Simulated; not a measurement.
Results of a calculation; reference values are marked as such.
Fr2+, 85 electrons, occupied as [Xe] 4f14 5d10 6s1.5 6p5 7s0.5 (fractional occupations, a model configuration). Level of theory: Dirac Kohn-Sham, HCTH/407, spin-unpolarised, spherical densities, point nucleus; open shells fill j = l - 1/2 first (a radial shooting solver on a logarithmic mesh with Libxc functionals).

X-ray form factor f0, the Fourier transform of the density (f0(0) = 85):

sin(theta)/lambda (1/angstrom)  f0 (electrons)
0.05                                    83.889
0.1                                     80.999
0.15                                    77.179
0.2                                     73.061
0.25                                    68.999
0.3                                     65.168
0.4                                     58.341
0.5                                     52.456
0.6                                     47.338
0.8                                     39.124
1                                       32.929
1.25                                    26.862
1.5                                     22.168
2                                       16.406

The calculation behind this needed 0.2 s of wall time on one thread (processor not recorded).
